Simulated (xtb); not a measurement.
Br5Ta, singlet, geometry from GFN2-xTB (such geometries of metal compounds can be far from the true shape); GFN2-xTB with ALPB(water) (xtb 6.7.1).

This input is right and runs as meant.

xtb was given this input:
```
$ xtb mol.xyz --gfn 2 --chrg 0 --uhf 0 --alpb water --json

# file mol.xyz
6

Ta     0.00000000    -0.00000000    -0.00000000
Br     1.78704776    -0.53182548     1.65658392
Br    -1.78704776     0.53182548    -1.65658392
Br     0.39949479     2.38404800     0.33441180
Br     1.23333407    -1.21431136    -1.72030440
Br    -1.63282886    -1.16973665     1.38589260
```

It converges to -22.68386 Eh.

Edit:
```diff
-$ xtb mol.xyz --gfn 2 --chrg 0 --uhf 0 --alpb water --json
+$ xtb mol.xyz --gfn 3 --chrg 0 --uhf 0 --alpb water --json
```

Predict the outcome of the edited job.

--gfn 3 names no method. The program accepts it and gives the same energy as the correct input, -22.68386 Eh, so here the slip does no harm.

Edit:
```diff
-$ xtb mol.xyz --gfn 2 --chrg 0 --uhf 0 --alpb water --json
+$ xtb mol.xyz --gfn 2 --chrg 0 --uhf 1 --alpb water --json
```

Predict the outcome of the edited job.

--uhf was given the multiplicity, not the number of unpaired electrons. The program accepts it and gives the same energy as the correct input, -22.68386 Eh, so here the slip does no harm.

Edit:
```diff
-$ xtb mol.xyz --gfn 2 --chrg 0 --uhf 0 --alpb water --json
+$ xtb mol.xyz --gfn 2 --chrg 0 --uhf 0 --alpb water --charge=0 --json
```

What happens when this is run?

An option is misspelt. The program ignores the option; the run is otherwise unchanged.

Edit:
```diff
-$ xtb mol.xyz --gfn 2 --chrg 0 --uhf 0 --alpb water --json
+$ xtb mol.xyz --gfn 2 --chrg 0 --uhf 0 --alpb acetonitirle --json
```

Predict the outcome of the edited job.

The solvent name is misspelt. The program stops before any SCF cycle: `-1- solv_model_loadInternalParam: solvent: 'acetonitirle' is not parametrized`.
